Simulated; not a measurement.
Al(Me)2(OH) anion (C₂H₇AlO), SMILES [CH3][Al]([CH3])[OH] (connectivity only; charge and spin as stated), charge -1, multiplicity 2.

Geometry optimised at r2SCAN-D4/def2-SVPD. The spin state was assumed, not searched. The isomer is the one that the SMILES or the coordinates give; other isomers of the formula were not compared. The values are those of a single conformer.

Two levels are set side by side: PBE/def2-SVPD and PBE0/def2-SVPD. Energy differences of separate SCF runs at the same geometry; the states with an electron removed or added have multiplicity 1. Differences are taken from unrounded values.

```tsv
quantity	PBE0
vertical ionisation energy (eV)	0.75
```

What does PBE give, and how far is it from PBE0? (Estimate from the structure and the level; the computed values follow.)


```json
[
 {"quantity": "vertical ionisation energy (eV)", "PBE": "0.71", "PBE minus PBE0": "-0.05"}
]
```
